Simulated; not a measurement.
Reactions of `FC[O][GaH][F]`.

Calculated with an electronic-structure code (gas phase, PBE0-D4/def2-TZVP geometries, no zero-point term in ΔE). CBS: MP2 limit from def2 TZ/QZ plus the TZ coupled-cluster correction, frozen cores. This one scheme is used for every species, atoms too. For atomizations the MP2-based limit and the directly extrapolated one differ by several kJ/mol either way, and by 10 to 25 for some Ge, Se and Sn compounds, so smaller differences from it don't rank the levels. Open shells (•) are unrestricted, without spin–orbit coupling. Spin–orbit coupling would lower the free atoms: a little for C, F, O; clearly for Ga. Bonds to Ga, Ge are less sure, by a few kJ/mol each and by 10 to 20 or more in all where they break to atoms, as the def2 sets lack core-valence functions. Scalar relativity is left out up to krypton. One conformer a species, not always the lowest. Close contacts that the SMILES don't draw, and that count in the energies: Ga···F 2.19 Å in `FC[O][GaH][F]`; Ga···O 2.12 Å in `OC[O][GaH][F]`.

Q: Order these by ΔE at CCSD(T)/CBS, lowest first. (An estimate is asked.)
A. `FC[O][GaH][F]` → `C[O][Ga]([F])[F]`
B. `FC[O][GaH][F]` + `CC(C)N` → `CC(C)[NH][GaH][F]` + `OCF`
C. `FC[O][GaH][F]` + H₂O → `OC[O][GaH][F]` + H–F
D. `FC[O][GaH][F]` + `[OH][GeH3]` → `[F][GaH][O][GeH3]` + `OCF`
E. `FC[O][GaH][F]` → `[CH]F` + `[OH][GaH][F]`
F. `FC[O][GaH][F]` + H₂ → `[F][GaH2]` + `OCF`
G. `FC[O][GaH][F]` → C• + 2 F• + Ga• + 3 H• + O•
H. `FC[O][GaH][F]` + `BN` → `B[NH][GaH][F]` + `OCF`

A: A (-98.7 kJ/mol), C (-20.8 kJ/mol), D (-11.7 kJ/mol), B (+13.8 kJ/mol), H (+25.2 kJ/mol), F (+51.2 kJ/mol), E (+359.2 kJ/mol), G (+2862.0 kJ/mol).

Largest T1 diagnostic: 0.018, for `[CH]F`.

Wall-clock times of runs on species here (2 to 15 atoms): PBE0-D4/def2-TZVP relaxation (16 runs), 0.15 s to 2 min each on 2 to 4 threads, plus one NVIDIA H100 GPU for one of the runs; PBE0-D4/def2-TZVP vibrational analysis (15 runs), 0.15 s to 5.2 min each on 2 to 4 threads. They ran on various AMD EPYC, Arm Neoverse and Intel Xeon processors (where recorded). Some hosts and some GPUs were shared, so the times are rough. The program was a development build.
